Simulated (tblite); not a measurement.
Parent: `[CH:1]#[C:2][SiH2:3][PH:4][SiH2:5][CH3:6]` with C2–Si3–P4–Si5 162°, Si3–P4–Si5–C6 -163°, C3H9PSi2.

The geometries are computed with GFN2-xTB (gas phase). One conformer each, not checked by frequencies here.

| coordinate of the parent | value |
| --- | --- |
| C1≡C2 | 1.203 Å |
| C2–Si3 | 1.850 Å |
| Si3–P4 | 2.238 Å |
| P4–Si5 | 2.237 Å |
| Si5–C6 | 1.898 Å |
| C1–C2–Si3 | 178.0° |
| C2–Si3–P4 | 106.7° |
| Si3–P4–Si5 | 101.4° |
| P4–Si5–C6 | 107.8° |

**Question.** How does the shared frame change in `[CH3:1][SiH2:2][PH:3][SiH2:4][C:5]#[C:6][CH:7]([Cl:8])[Cl:9]` with C1–Si2–P3–Si4 33°, Si2–P3–Si4–C5 50°, C4H9Cl2PSi2? Atoms pair as C1 = C6, C2 = C5, Si3 = Si4, P4 = P3, Si5 = Si2, C6 = C1 (parent first).

**Answer.** 
```json
{"parent": "C1≡C2", "relative": "C6≡C5", "value in the relative": "1.206 Å", "change": "+0.003"}
{"parent": "C2–Si3", "relative": "C5–Si4", "value in the relative": "1.855 Å", "change": "+0.005"}
{"parent": "Si3–P4", "relative": "Si4–P3", "value in the relative": "2.238 Å", "change": "0.000"}
{"parent": "P4–Si5", "relative": "P3–Si2", "value in the relative": "2.246 Å", "change": "+0.009"}
{"parent": "Si5–C6", "relative": "Si2–C1", "value in the relative": "1.904 Å", "change": "+0.006"}
{"parent": "C1–C2–Si3", "relative": "C6–C5–Si4", "value in the relative": "176.1°", "change": "-1.9"}
{"parent": "C2–Si3–P4", "relative": "C5–Si4–P3", "value in the relative": "107.2°", "change": "+0.5"}
{"parent": "Si3–P4–Si5", "relative": "Si4–P3–Si2", "value in the relative": "103.4°", "change": "+2.0"}
{"parent": "P4–Si5–C6", "relative": "P3–Si2–C1", "value in the relative": "114.3°", "change": "+6.5"}
```

Of the parent's bonds, P4–Si5 changes most (+0.009 Å). Bonds of the relative outside the shared frame: C6–C7 1.435, C7–Cl8 1.794, C7–Cl9 1.795 Å. Point group C1 → C1.

**Question.** How does the shared frame change in `[CH3:1][SiH2:2][PH:3][SiH2:4][C:5]#[C:6][CH2:7][NH2:8]` with C1–Si2–P3–Si4 -169°, Si2–P3–Si4–C5 169°, C6–C7–N8–H -59° and 59°, C4H12NPSi2? Atoms pair as C1 = C6, C2 = C5, Si3 = Si4, P4 = P3, Si5 = Si2, C6 = C1 (parent first).

**Answer.** 
```tsv
parent	relative	value in the relative	change
C1≡C2	C6≡C5	1.207 Å	+0.004
C2–Si3	C5–Si4	1.844 Å	-0.006
Si3–P4	Si4–P3	2.241 Å	+0.003
P4–Si5	P3–Si2	2.235 Å	-0.002
Si5–C6	Si2–C1	1.898 Å	0.000
C1–C2–Si3	C6–C5–Si4	178.3°	+0.3
C2–Si3–P4	C5–Si4–P3	106.0°	-0.7
Si3–P4–Si5	Si4–P3–Si2	101.2°	-0.2
P4–Si5–C6	P3–Si2–C1	107.8°	0.0
```

Of the parent's bonds, C2–Si3 changes most (-0.006 Å). Bonds of the relative outside the shared frame: C6–C7 1.457, C7–N8 1.458 Å. Point group C1 → C1.

Timing: 3 timed runs behind this (GFN2-xTB geometry optimisation; inputs of 15 to 20 atoms) took 1.6 to 3 s of wall time each, on one thread of Arm Neoverse N1 or Arm Neoverse V1. The hosts were shared, so the times are rough.
